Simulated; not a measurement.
Energy profile

The step: C₂H₇AlO ([CH3][Al]([CH3])[OH]) → CH₃AlO ([CH3][Al][O]) + CH₄; bonds formed: C2–H4; bonds broken: Al1–C2, O3–H4 (atoms numbered as in the saddle structure below).

```
atom    x (Å)    y (Å)    z (Å)
 Al1  -0.3323  -0.7285  -0.4004
  C2   0.8117  -0.1037   1.3702
  O3  -0.2141  -2.2706   0.1164
  H4   0.4454  -1.2980   1.0109
  C5  -0.8380   0.7452  -1.5463
  H6   0.0619   0.6077   1.7307
  H7   1.5812   0.4269   0.7996
  H8   1.3083  -0.5063   2.2561
  H9   0.0404   1.2886  -1.9047
 H10  -1.3895   0.3807  -2.4166
 H11  -1.4752   1.4581  -1.0161
```

Electronic energies by CCSD(T) at an estimated basis limit (MP2 extrapolated from triple and quadruple zeta, plus CCSD(T) − MP2 in triple zeta), on PBE0-D4/def2-TZVP structures; C₂H₇AlO, closed shell; no counterpoise correction. Computed with an electronic-structure code (basis: def2-TZVPP and def2-QZVPP); correlated methods freeze the cores. Extrapolation: Hartree–Fock as exp(−7.88 √X), correlation as X^−2.97.

Task: Give the profile in eV, counted from the start structure. (An estimate is asked for; the value comes from the calculation.)

Result: By the calculation:
| point | eV |
| --- | --- |
| start structure | 0.000 |
| saddle | 2.853 |
| end structure | 2.165 |
| separated: CH₃AlO (linked as [CH3][Al][O]; Al1, O3, C5, H9, H10, H11; singlet) + CH₄ (C2, H4, H6, H7, H8; singlet) | 2.248 |

No T1 diagnostic of these runs exceeds 0.024.

For scale, one of the runs: CCSD(T)/def2-TZVPP, 233 basis functions (an equivalent command: `dft run in.yaml --threads 4`). Hardware: 4 CPU threads, shared host. Wall time 76 s; peak host memory 4.1 GiB.
